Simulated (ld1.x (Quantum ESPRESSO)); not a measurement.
## Pseudopotential generation for Br: RRKJ, LDA (PZ), scalar-relativistic.

ld1.x (Quantum ESPRESSO) 7.5 input, shortened:

```
&input
   title='Br', zed=35., rel=1, dft='PZ', iswitch=3,
   config='[Ar] 3d10 4s2 4p5 4d-2'
 /
 &inputp
   pseudotype=2, tm=.false., rho0=0.005, lloc=2,
   nlcc=.false.
 /
3
4S  1  0   2.00   0.00  1.05  1.05  0.0
4P  2  1   5.00   0.00  1.15  1.15  0.0
4D  3  2  -2.00   0.05  1.10  1.10  0.0
 &test
   configts(1)='4s2 4p5'
 /
```

Task: Does this generation succeed?

Result: No. ld1.x (Quantum ESPRESSO) 7.5 stopped with "compute_chi: n is too large": the Bessel-function wave could not be built (negative determinant in compute_phi), and the routine for χ then failed on it.

The calculation behind this lasted 0.13 s of wall time on one thread (processor not recorded).
